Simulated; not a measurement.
Species: Bh2+. Configuration: [Rn] 5f13 6d5 7s1 (not the ground configuration).

All-electron calculation, scalar-relativistic Kohn-Sham, SCAN, spin-unpolarised, spherical densities, finite nucleus; meta-GGA in the generalised Kohn-Sham scheme; Fermi nuclear charge, rms radius 5.97 fm (estimated from 0.836 A^(1/3) + 0.57 fm). Program: a radial shooting solver on a logarithmic mesh with Libxc functionals.

Energy parts (eV):
| part | energy |
|---|---|
| total | -1128827.49 |
| kinetic | 1439876.88 |
| electron-nucleus | -2957229.25 |
| Hartree | 405539.28 |
| exchange-correlation | -17014.40 |

Orbitals (lengths in bohr, moments of r in powers of bohr; <r^-3> diverges for s and p1/2):
| orbital | occ. | eigenvalue (eV) | <r^2> | <r^-3> | <r> |
|---|---|---|---|---|---|
| 1s | 2 | -170056.5 | 0.0001649 | - | 0.01069 |
| 2s | 2 | -33920.68 | 0.002410 | - | 0.04481 |
| 2p | 6 | -26289.68 | 0.002396 | 93320 | 0.04411 |
| 3s | 2 | -9006.389 | 0.01557 | - | 0.1164 |
| 3p | 6 | -6950.108 | 0.01807 | 24090 | 0.1246 |
| 3d | 10 | -5572.543 | 0.01534 | 2255 | 0.1146 |
| 4s | 2 | -2528.496 | 0.06989 | - | 0.2489 |
| 4p | 6 | -1860.425 | 0.08611 | 6849 | 0.2754 |
| 4d | 10 | -1333.137 | 0.09300 | 601.4 | 0.2845 |
| 4f | 14 | -826.2970 | 0.08551 | 140.3 | 0.2720 |
| 5s | 2 | -640.6755 | 0.2761 | - | 0.4972 |
| 5p | 6 | -422.4083 | 0.3620 | 1868 | 0.5683 |
| 5d | 10 | -234.2200 | 0.4718 | 143.4 | 0.6454 |
| 6s | 2 | -119.9449 | 1.223 | - | 1.047 |
| 6p | 6 | -65.4708 | 1.932 | 325.7 | 1.313 |
| 5f | 13 | -61.2650 | 0.7797 | 22.32 | 0.8146 |
| 7s | 1 | -23.9026 | 6.900 | - | 2.488 |
| 6d | 5 | -23.3444 | 4.108 | 13.77 | 1.895 |

The highest occupied level is 6d at -23.344 eV. Summed over all electrons, <r^2> = 62.16 bohr^2, which gives a Langevin (diamagnetic) susceptibility term of -49.2 x 10^-6 cm^3/mol.

Timing: the run behind this took 0.15 s on one thread (processor not recorded).
